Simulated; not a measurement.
Species: Fe II. Configuration: [Ar] 3d6 4s1.

All-electron calculation, Dirac Kohn-Sham, PBEsol, spin-unpolarised, spherical densities, finite nucleus; open shells are shared between the two j in proportion to 2j + 1; Fermi nuclear charge, rms radius 3.7377 fm. Program: a radial shooting solver on a logarithmic mesh with Libxc functionals.

Energy parts (hartree):
part                       energy
total                 -1270.96276
kinetic                1288.48586
electron-nucleus      -3035.50758
Hartree                 530.24017
exchange-correlation    -54.18121

Orbitals (lengths in bohr, moments of r in powers of bohr; r(max) is where P^2 peaks; r(90%) holds 90 % of the orbital's charge):
orbital,occ.,eigenvalue (hartree),r(max),<1/r>,r(90%),small-component weight
1s1/2,2,-257.1984,0.03829,25.96,0.104,8.73e-03
2s1/2,2,-30.39169,0.2226,5.575,0.414,1.60e-03
2p1/2,2,-26.25840,0.1782,5.523,0.383,1.59e-03
2p3/2,4,-25.80040,0.1806,5.425,0.388,1.56e-03
3s1/2,2,-3.75855,0.7012,1.749,1.22,3.48e-04
3p1/2,2,-2.55364,0.7087,1.621,1.32,3.08e-04
3p3/2,4,-2.49699,0.7160,1.598,1.33,3.03e-04
3d3/2,2.4,-0.59081,0.7095,1.223,1.94,1.92e-04
3d5/2,3.6,-0.58513,0.7121,1.217,1.95,1.90e-04
4s1/2,1,-0.45297,2.282,0.4819,4.03,3.88e-05
4p1/2,0,-0.27012,2.814,0.3772,5.17,2.46e-05
4p3/2,0,-0.26705,2.841,0.3735,5.21,2.42e-05

The highest occupied level is 4s1/2 at -12.326 eV. The electron density at the nucleus is 1.506e+04 e/bohr^3. Summed over all electrons, <r^2> = 25.50 bohr^2, which gives a Langevin (diamagnetic) susceptibility term of -20.2 x 10^-6 cm^3/mol. The density falls to 0.001 e/bohr^3 at r = 3.87 bohr.

Run time: the calculation behind this took 0.14 s on one thread (processor not recorded).
